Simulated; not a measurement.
Reaction (ligand exchange at the Sn–C bond): `C[CH2][Sn][CH2]C` + NH₃ → `C[CH2][Sn][NH2]` + ethane

Isolated molecules relaxed with PBE0-D4/def2-TZVP; ΔE leaves out vibrations. CCSD(T)/CBS is the MP2 limit (def2-TZVPP, def2-QZVPP) plus CCSD(T) − MP2 in def2-TZVPP, frozen cores. This one scheme is used for every species. Functionals use def2-TZVPP. B3LYP here is the variant with VWN-RPA as its local correlation; programs differ in this. Elements past krypton have def2 core potentials. For Sn outer-core shells are correlated without core-valence functions, which leaves a few kJ/mol of doubt a bond. Each species was taken in one conformer, which may not be the lowest.

| level | ΔE (kJ/mol) | difference from CCSD(T)/CBS |
| --- | --- | --- |
| LDA (SPW92) | -90.4 | -7.7 |
| r2SCANh-D4 | -90.4 | -7.7 |
| r2SCAN0-D4 | -87.7 | -5.0 |
| BHLYP-D4 | -87.1 | -4.4 |
| PBE-QIDH | -85.1 | -2.4 |
| PBE | -93.0 | -10.3 |
| r2SCAN | -94.2 | -11.5 |
| B3LYP | -98.3 | -15.6 |
| r2SCANh | -92.4 | -9.7 |
| CAM-B3LYP | -97.8 | -15.1 |
| RPA@PBE/def2-TZVPP | -82.3 | 0.4 |
| HF/def2-SVP | -91.9 | -9.2 |
| CCSD(T)/def2-SVP | -88.7 | -6.0 |
| SCS-MP2/def2-TZVPP | -85.1 | -2.4 |
| CCSD(T)/def2-TZVPP | -81.6 | 1.1 |
| SCS-MP2/def2-QZVPP | -85.8 | -3.1 |
| CCSD(T)/CBS | -82.7 | 0 |

Question: What do rigid-rotor, harmonic-oscillator terms from PBE0-D4/def2-TZVP frequencies (298.15 K, 1 bar) make of the CCSD(T)/CBS value? (Best estimate.)

Answer: the program gave: ΔZPE = +3.6 kJ/mol, ΔH = -82.0 kJ/mol, ΔS = -2 J/(mol·K), ΔG = -81.4 kJ/mol. Modes under 50 cm⁻¹ make the entropy rough.

Largest T1 diagnostic among the species: 0.015.

From r2SCAN to r2SCAN0 (25 % exact exchange), in def2-TZVPP and without D4, ΔE moves by +4.4 kJ/mol. In def2-TZVPP, CCSD(T) changes the Hartree–Fock value by +13.7 kJ/mol (the triples alone add +0.6 kJ/mol) and MP2 changes it by +13.3 kJ/mol. At CCSD(T), def2-SVP lies −6.0 kJ/mol from the extrapolated value and def2-TZVPP +1.1 kJ/mol.

CCSD(T)/CBS has its own doubt, a few kJ/mol and more with outer-core shells, so smaller differences from it don't rank the levels.

Wall times of runs on species here (4 to 15 atoms): PBE0-D4/def2-TZVPP single point (4 runs), 0.46 to 2.8 s each on 2 to 4 threads, plus one NVIDIA H100 GPU for one of the runs; CCSD(T)/def2-SVP single point (4 runs), 0.5 to 6.5 s each on 2 to 4 threads, plus one NVIDIA H100 GPU for one of the runs; PBE0-D4/def2-TZVP relaxation (4 runs), 2.4 to 58 s each on 2 to 4 threads, plus one NVIDIA H100 GPU for one of the runs; CCSD(T)/def2-QZVPP single point (2 runs), 10 s to 4.8 min each on 2 threads. They ran on AMD EPYC 7R13 or Arm Neoverse V2 (where recorded). Some hosts and some GPUs were shared, so the times are rough. The program was a development build.
